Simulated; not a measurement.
AlCl, charge -1, doublet, at a GFN2-xTB geometry (such geometries of metal compounds can be far from the true shape) (a state made from the parent by changing its charge; the spin is typed, not shown lowest) (a gas-phase anion, which may not be bound at this level); HF/def2-SVP run with an electronic-structure code.

Starting point, a job that works:

Here is a job for the program.
Input:
```yaml
crystal:
  periodic: [false, false, false]
  atoms:
    - {symbol: Al, position_ang: [-0.00000000, -0.00000000, -1.40501930]}
    - {symbol: Cl, position_ang: [0.00000000, 0.00000000, 1.07442652]}
basis:
  gaussian:
    orbitals: def2-SVP
hamiltonian:
  xc: hf
total_charge: -1
magnetization: {spin_polarized: true, initial_magnetization: 1}
```

It converges to -701.23077 Eh.

Edit:
```diff
 crystal:
-  periodic: [false, false, false]
+  periodic: [true, true, true]
   atoms:
```

Q: What does the program do after this edit?

A: periodic was set true with no lattice given. The program stops before any SCF cycle: `Error: YAML parse error: error: line 2 column 3: crystal: missing field 'lattice' (a structure is typed as 'lattice' and 'atoms', a molecule's as 'atoms' in Å alone, or read from a run's directory, 'checkpoint')`.

Edit:
```diff
   xc: hf
-total_charge: -1
 magnetization: {spin_polarized: true, initial_magnetization: 1}
```

Q: Predict the outcome of the edited job.

A: With total_charge left out, the charge defaults to 0. The program stops before any SCF cycle: `Error: a molecule whose nuclei and cores have a total charge of 30 cannot have a net charge of 0 together with 1 unpaired electrons`.

Edit:
```diff
 magnetization: {spin_polarized: true, initial_magnetization: 1}
+accuracy: tight
```

Q: What does the program do after this edit?

A: accuracy has a value that isn't offered. The program stops before any SCF cycle: `Error: YAML parse error: error: line 13 column 1: unknown variant 'tight', expected one of low, medium, high`.
